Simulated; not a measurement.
Reaction R1 → P1 + P2, each structure at its B3LYP-D3(BJ)/def2-TZVP stationary point, reached from a drawn start (curvature not checked).
R1, Cl2Co (SMILES [Cl][Co][Cl]) (charge 0, multiplicity 4):
```xyz
3

Co     0.000     0.000    -0.001
Cl     2.099    -0.004     0.009
Cl    -2.099     0.004    -0.008
```
P1, ClCo (SMILES [Cl][Co]) (charge 0, multiplicity 3):
```xyz
2

Co    -0.00929    -0.01867    -1.05254
Cl     0.00929     0.01867     1.05254
```
P2: Cl atom, charge 0, multiplicity 2.

| level | reaction energy (kcal/mol) | cost |
|---|---|---|
| HF/def2-SVP | 82.99 | - |
| HF/def2-TZVPP | 83.83 | - |
| HF/def2-QZVPP | 83.88 | - |
| SVWN5/def2-TZVPP | 111.21 | ×0.6 |
| BLYP/def2-TZVPP | 91.68 | ×0.8 |
| revPBE/def2-TZVPP | 92.42 | ×0.8 |
| r2SCAN/def2-TZVPP | 99.87 | ×2 |
| B3LYP/def2-TZVPP | 91.82 | ×0.9 |
| PBE0/def2-TZVPP | 96.95 | ×0.7 |
| BHLYP/def2-TZVPP | 98.48 | ×0.6 |
| CAM-B3LYP/def2-TZVPP | 92.99 | ×1 |
| wB97M-V/def2-TZVPP | 95.91 | ×2 |
| B2PLYP/def2-TZVPP | 100.01 | ×2 |
| MP2/def2-SVP | 103.55 | - |
| MP2/def2-TZVPP | 112.72 | - |
| MP2/def2-QZVPP | 115.78 | - |
| MP2/CBS(def2-TZVPP, def2-QZVPP) | 117.98 | - |
| SCS-MP2/def2-SVP | 100.26 | - |
| SCS-MP2/def2-QZVPP | 111.16 | - |
| CCSD(T)/CBS(def2-TZVPP, def2-QZVPP) | 105.30 | ×50* |

P less R. No zero-point or thermal terms; open shells are unrestricted; no spin–orbit coupling. The spin states of the d-block species are the ones drawn and need not be the lowest.

Frozen-core correlation throughout. CBS: X⁻³ extrapolation of the correlation energy, Hartree–Fock from the larger set.

Doubts at one or more of the structures used: a spin-contaminated determinant (HF/def2-SVP, HF/def2-TZVPP, HF/def2-QZVPP, B2PLYP/def2-TZVPP, MP2/def2-SVP, MP2/def2-TZVPP, MP2/def2-QZVPP, MP2/CBS(def2-TZVPP, def2-QZVPP), SCS-MP2/def2-SVP, SCS-MP2/def2-QZVPP, CCSD(T)/CBS(def2-TZVPP, def2-QZVPP)); T1 above 0.05 (CCSD(T)/CBS(def2-TZVPP, def2-QZVPP)); a doubt about the state reached (CCSD(T)/CBS(def2-TZVPP, def2-QZVPP)).

The values were computed with an electronic-structure code (Gaussian orbitals). No computed number here is a measurement.

Costs are rough ratios of core time to PBE/def2-TZVPP (about 120 s over the structures, on one shared machine); a dash marks a level with no comparable run of its own. A star marks coupled-cluster runs past 200 virtual orbitals, where the program's memory plan changes under this machine's limit, so their costs aren't comparable with smaller runs.

The program is a quantum-chemistry and plane-wave code.
